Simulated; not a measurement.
[OsCp(C5H4OMe)]+ (C11H12OOs⁺). The state is a doublet with charge 1. Geometry r2SCAN-D4/def2-SVP.

```xyz
25

C     0.0250   -2.5166    1.1861
C     1.3290   -2.2597    0.6370
C     1.1713   -2.1055   -0.7768
C    -0.2160   -2.2235   -1.1112
C    -0.9281   -2.4950    0.1077
C     0.1972    1.8092    0.1198
C     0.7137    2.8089   -1.9617
C     0.5184    1.3284    1.4428
C    -0.6798    0.7422    1.9751
C    -1.6827    0.7467    0.9453
C    -1.1239    1.3531   -0.2363
O     1.0924    2.4092   -0.6336
Os   -0.0149   -0.5002    0.3092
H    -0.1957   -2.7103    2.2372
H     2.2683   -2.2333    1.1899
H     1.9741   -1.8658   -1.4786
H    -0.6476   -2.1705   -2.1110
H    -2.0017   -2.6708    0.1931
H     0.4539    1.9243   -2.5639
H     1.5918    3.3065   -2.3862
H    -0.1333    3.5100   -1.9175
H     1.4535    1.5184    1.9689
H    -0.8031    0.3673    2.9919
H    -2.7066    0.3828    1.0402
H    -1.6551    1.5442   -1.1676
```

In the def2 sets Os takes a core potential; there is no spin–orbit coupling. Single mean-field runs in def2-TZVP are fitted with def2-universal-jkfit. Another isomer (doublet) lies 0.14 eV lower at PBE0-D4/def2-TZVP; other spin states weren't run for this one.

(1) Estimate the α-spin orbital energies around the gap (eV) with PBE-D4/def2-TZVP, r2SCAN-D4/def2-TZVP, PBE0-D4/def2-SVP, PBE0-D4/def2-TZVP, CAM-B3LYP-D4/def2-TZVP.

Results:

(1) 
```json
{"orbital": "HOMO−5", "PBE-D4/def2-TZVP": "-11.66", "r2SCAN-D4/def2-TZVP": "-11.90", "PBE0-D4/def2-SVP": "-13.03", "PBE0-D4/def2-TZVP": "-12.91", "CAM-B3LYP-D4/def2-TZVP": "-14.20"}
{"orbital": "HOMO−4", "PBE-D4/def2-TZVP": "-10.84", "r2SCAN-D4/def2-TZVP": "-11.22", "PBE0-D4/def2-SVP": "-12.44", "PBE0-D4/def2-TZVP": "-12.30", "CAM-B3LYP-D4/def2-TZVP": "-13.64"}
{"orbital": "HOMO−3", "PBE-D4/def2-TZVP": "-10.65", "r2SCAN-D4/def2-TZVP": "-10.83", "PBE0-D4/def2-SVP": "-11.84", "PBE0-D4/def2-TZVP": "-11.74", "CAM-B3LYP-D4/def2-TZVP": "-13.03"}
{"orbital": "HOMO−2", "PBE-D4/def2-TZVP": "-9.92", "r2SCAN-D4/def2-TZVP": "-10.17", "PBE0-D4/def2-SVP": "-11.32", "PBE0-D4/def2-TZVP": "-11.22", "CAM-B3LYP-D4/def2-TZVP": "-12.52"}
{"orbital": "HOMO−1", "PBE-D4/def2-TZVP": "-9.61", "r2SCAN-D4/def2-TZVP": "-9.90", "PBE0-D4/def2-SVP": "-11.17", "PBE0-D4/def2-TZVP": "-11.02", "CAM-B3LYP-D4/def2-TZVP": "-12.50"}
{"orbital": "HOMO", "PBE-D4/def2-TZVP": "-9.54", "r2SCAN-D4/def2-TZVP": "-9.83", "PBE0-D4/def2-SVP": "-10.78", "PBE0-D4/def2-TZVP": "-10.71", "CAM-B3LYP-D4/def2-TZVP": "-11.86"}
{"orbital": "LUMO", "PBE-D4/def2-TZVP": "-5.45", "r2SCAN-D4/def2-TZVP": "-5.30", "PBE0-D4/def2-SVP": "-4.65", "PBE0-D4/def2-TZVP": "-4.53", "CAM-B3LYP-D4/def2-TZVP": "-3.46"}
{"orbital": "LUMO+1", "PBE-D4/def2-TZVP": "-5.07", "r2SCAN-D4/def2-TZVP": "-4.91", "PBE0-D4/def2-SVP": "-4.20", "PBE0-D4/def2-TZVP": "-4.10", "CAM-B3LYP-D4/def2-TZVP": "-3.03"}
{"orbital": "LUMO+2", "PBE-D4/def2-TZVP": "-4.28", "r2SCAN-D4/def2-TZVP": "-4.01", "PBE0-D4/def2-SVP": "-3.28", "PBE0-D4/def2-TZVP": "-3.23", "CAM-B3LYP-D4/def2-TZVP": "-2.18"}
{"orbital": "LUMO+3", "PBE-D4/def2-TZVP": "-4.20", "r2SCAN-D4/def2-TZVP": "-3.92", "PBE0-D4/def2-SVP": "-3.19", "PBE0-D4/def2-TZVP": "-3.15", "CAM-B3LYP-D4/def2-TZVP": "-2.07"}
{"orbital": "LUMO+4", "PBE-D4/def2-TZVP": "-3.81", "r2SCAN-D4/def2-TZVP": "-3.45", "PBE0-D4/def2-SVP": "-2.81", "PBE0-D4/def2-TZVP": "-2.95", "CAM-B3LYP-D4/def2-TZVP": "-1.95"}
{"orbital": "LUMO+5", "PBE-D4/def2-TZVP": "-3.32", "r2SCAN-D4/def2-TZVP": "-3.04", "PBE0-D4/def2-SVP": "-2.26", "PBE0-D4/def2-TZVP": "-2.44", "CAM-B3LYP-D4/def2-TZVP": "-1.63"}
{"orbital": "β HOMO", "PBE-D4/def2-TZVP": "-9.36", "r2SCAN-D4/def2-TZVP": "-9.59", "PBE0-D4/def2-SVP": "-10.80", "PBE0-D4/def2-TZVP": "-10.67", "CAM-B3LYP-D4/def2-TZVP": "-12.00"}
{"orbital": "β LUMO", "PBE-D4/def2-TZVP": "-8.74", "r2SCAN-D4/def2-TZVP": "-8.48", "PBE0-D4/def2-SVP": "-7.82", "PBE0-D4/def2-TZVP": "-7.68", "CAM-B3LYP-D4/def2-TZVP": "-6.55"}
```

Wall times with 25 atoms in the input: r2SCAN-D4/def2-TZVP single point, 8.5 s; PBE-D4/def2-TZVP single point, 9 s; PBE0-D4/def2-TZVP single point, 10 s; CAM-B3LYP-D4/def2-TZVP single point, 15 s; PBE0-D4/def2-SVP single point, 19 s. They ran on one NVIDIA H100 GPU, with 2 threads of AMD EPYC 7R13. Launch command: `dft run in.yaml --threads 2 --pin off --events-out ev --progress --plain --max-ram 32768MiB --backend cuda --devices 0, --max-vram 18GiB`. This isn't a like-for-like benchmark. The hosts and some GPUs were shared, and the program was a development build.
